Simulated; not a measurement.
The table gives one normalised radial function P(r) = r R(r) of Md+ in [Rn] 5f13 7p1 (r in bohr). Method: scalar-relativistic Kohn-Sham, BLYP, spin-polarised, spherical densities, finite nucleus; open shells are filled with parallel spins first (spin-orbit coupling, left out, can overturn this in heavy ions); Fermi nuclear charge, rms radius 5.89 fm (estimated from 0.836 A^(1/3) + 0.57 fm); computed with a radial shooting solver on a logarithmic mesh with Libxc functionals.

r	P
0.001558	0.0000
0.002163	0.0000
0.003003	0.0000
0.004168	0.0000
0.005786	0.0000
0.008032	0.0001
0.01115	0.0004
0.01548	0.0012
0.02149	0.0036
0.02983	0.0105
0.04141	0.0291
0.05748	0.0736
0.0798	0.1655
0.1108	0.3172
0.1538	0.4890
0.2135	0.5455
0.2963	0.3109
0.4114	-0.2324
0.5665	-0.7943
0.7864	-1.0427
1.092	-0.8993
1.515	-0.5887
2.104	-0.3115
2.92	-0.1345
4.054	-0.0454
5.628	-0.0105
7.813	-0.0014
10.85	-0.0001
15.06	0.0000

Which n and l does it have? It may be an empty orbital.

Answer. n = 5, l = 3: the number of nodes gives n - l - 1 = 1, the rise at small r (about r^(l+1), flatter next to the nucleus through relativity) gives l, and the extent must fit the shell. The curve is that of 5f up; the table hardly tells the two spins apart. 5f up: eigenvalue -14.220 eV, 1 radial node at r = 0.363 bohr, <r> = 1.08 bohr, 90 % of the charge inside 1.74 bohr.

Timing: the run behind this needed 0.36 s of wall time on one thread (processor not recorded).
